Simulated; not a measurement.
Molecule: COW, charge 0, multiplicity 5. SMILES: [O+]#[C-]->[W]

Atoms: W1, O2, C3. Bonds: W1-C3, O2-C3.

Optimised bond lengths (Å) and angles (degrees) at several levels: HF/def2-TZVP with the program; PBE0/def2-TZVP with the program; wB97X-V/def2-TZVP with the program.

| coordinate | HF/def2-TZVP | PBE0/def2-TZVP | wB97X-V/def2-TZVP |
|---|---|---|---|
| W1-C3 | 2.046 | 1.911 | 1.922 |
| O2-C3 | 1.149 | 1.166 | 1.166 |
| W1-C3-O2 | 180.0 | 180.0 | 180.0 |
